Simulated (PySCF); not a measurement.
# A series of related molecules

Computed with TDA CAM-B3LYP/aug-cc-pVDZ excited states, vertical, gas phase (PySCF). Geometry: PBE0-D3(BJ)/def2-SVP.

Each molecule in one low-energy conformer.

Scalar relativity is left out, which matters for the atoms heavier than Zn.

Task: How does the vertical S1–T1 gap change along this series?
- CSc1ccc(B(F)F)n1C (H replaced by SCH3)
- C#Cc1ccc(B(F)F)n1C (H replaced by ethynyl)
- Cn1c(Br)ccc1B(F)F (H replaced by Br)

Result: 
| molecule | S1 (eV) | S1 from | f(S1) | T1 (eV) | T1 from | S1 − T1 (eV) | S0–T1 spin-orbit coupling (cm⁻¹) | S1–T1 spin-orbit coupling (cm⁻¹) |
| --- | --- | --- | --- | --- | --- | --- | --- | --- |
| CSc1ccc(B(F)F)n1C | 4.98 | HOMO→LUMO | 0.077 | 3.39 | HOMO→LUMO+1 | 1.59 | 3.07 | 8.74 |
| C#Cc1ccc(B(F)F)n1C | 4.99 | HOMO→LUMO | 0.635 | 3.17 | HOMO→LUMO | 1.82 | 0.03 | 0.02 |
| Cn1c(Br)ccc1B(F)F | 5.41 | HOMO→LUMO | 0.449 | 3.57 | HOMO→LUMO | 1.85 | 2.89 | 23.35 |

The vertical S1–T1 gap is lowest for CSc1ccc(B(F)F)n1C and highest for Cn1c(Br)ccc1B(F)F.

Timing: 3 timed runs behind this (inputs of 15 to 19 atoms) took 78 s to 2.2 min of wall time each, on one thread of AMD EPYC 7R43 or Intel Xeon 6975P-C. The hosts were shared with other jobs.
